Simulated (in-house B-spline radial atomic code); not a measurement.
**Binding energies in the curium ion Cm²⁺**

NIST's tabulated ground configuration is [Rn] 5f8; each binding energy is the energy of the ion with one electron taken from that subshell, relaxed, less that of the parent. All numbers are computed (Dirac-Kohn-Sham B3LYP, spherical fractional occupations; Fermi nucleus of rms radius 5.81532 fm) with a radial B-spline atomic code at the basis-set limit, not measured. Energies include first-order Breit, QED and recoil terms.

Caution: exact exchange at fractional occupations of open shells leaves self-interaction of up to several eV.

| subshell | X-ray name | binding energy (eV) | -ε (eV) | relaxation (eV) |
| --- | --- | --- | --- | --- |
| 1s | K | 128522 | 128540.7 | -744.2 |
| 2s | L1 | 24472.1 | 24454.3 | -137.2 |
| 2p1/2 | L2 | 23702.4 | 23636.7 | -183.4 |
| 2p3/2 | L3 | 18978.7 | 18896.0 | -147.0 |
| 3s | M1 | 6297.5 | 6284.8 | -38.7 |
| 3p1/2 | M2 | 5923.7 | 5906.4 | -42.6 |
| 3p3/2 | M3 | 4825.6 | 4799.8 | -39.0 |
| 3d3/2 | M4 | 4238.5 | 4199.8 | -48.0 |
| 3d5/2 | M5 | 4021.7 | 3981.1 | -47.0 |
| 4s | N1 | 1669.6 | 1659.8 | -16.3 |
| 4p1/2 | N2 | 1496.1 | 1485.6 | -16.5 |
| 4p3/2 | N3 | 1203.7 | 1190.2 | -16.3 |
| 4d3/2 | N4 | 927.7 | 912.7 | -16.5 |
| 4d5/2 | N5 | 874.8 | 859.1 | -16.6 |
| 4f5/2 | N6 | 511.2 | 493.5 | -17.5 |
| 4f7/2 | N7 | 497.1 | 479.1 | -17.6 |
| 5s | O1 | 395.2 | 388.6 | -8.2 |
| 5p1/2 | O2 | 324.8 | 318.1 | -8.0 |
| 5p3/2 | O3 | 252.2 | 244.6 | -8.2 |
| 5d3/2 | O4 | 147.9 | 140.4 | -7.7 |
| 5d5/2 | O5 | 137.2 | 129.4 | -7.8 |
| 6s | P1 | 74.23 | 68.82 | -5.73 |
| 6p1/2 | P2 | 52.96 | 47.75 | -5.43 |
| 6p3/2 | P3 | 41.26 | 36.00 | -5.34 |
| 5f | - | 23.57 | 16.86 | -6.60 |

Relaxation = -ε minus the binding energy without Breit, QED and recoil terms. With a density functional, K lines can miss by some tenths of a per cent, more in light atoms.

Emission lines follow as differences of binding energies, with λ = 12398.42 eV·Å / E:

| line | holes | energy (eV) | wavelength (Å) |
| --- | --- | --- | --- |
| K-L3 | 1s → 2p3/2 | 109543.5 | 0.11318 |
| K-L2 | 1s → 2p1/2 | 104819.8 | 0.11828 |
| K-M3 | 1s → 3p3/2 | 123696.6 | 0.10023 |
| L3-M5 | 2p3/2 → 3d5/2 | 14957.0 | 0.82894 |
| L2-M4 | 2p1/2 → 3d3/2 | 19463.9 | 0.637 |
| L1-M3 | 2s → 3p3/2 | 19646.5 | 0.63108 |
| L3-M1 | 2p3/2 → 3s | 12681.2 | 0.9777 |
| L2-N4 | 2p1/2 → 4d3/2 | 22774.7 | 0.54439 |
| M5-N7 | 3d5/2 → 4f7/2 | 3524.6 | 3.5177 |
| M4-N6 | 3d3/2 → 4f5/2 | 3727.3 | 3.3264 |

Task: What screening constant σ does Moseley's law, E = (3/4)·13.6057 eV·(Z - σ)², need for K-L3?

Result: σ = -7.61.

Moseley's non-relativistic formula needs a falling, then negative, screening constant for heavy elements, because relativity binds the 1s electron more strongly than the formula allows.

Task: What does it cost to remove both a 4d3/2 and a 5p3/2 electron?

Result: 1202.1 eV, which is 22.19 eV more than the two single binding energies together.

Task: What does it cost to remove both a 2s and a 5s electron?

Result: 24894 eV, which is 26.93 eV more than the two single binding energies together.

Task: What does it cost to remove both a 4s and a 5d5/2 electron?

Result: 1827.2 eV, which is 20.42 eV more than the two single binding energies together.

Timing: 39 timed runs behind this took 1.6 to 2.3 s of wall time each (median 1.9 s), on one thread (processor not recorded).
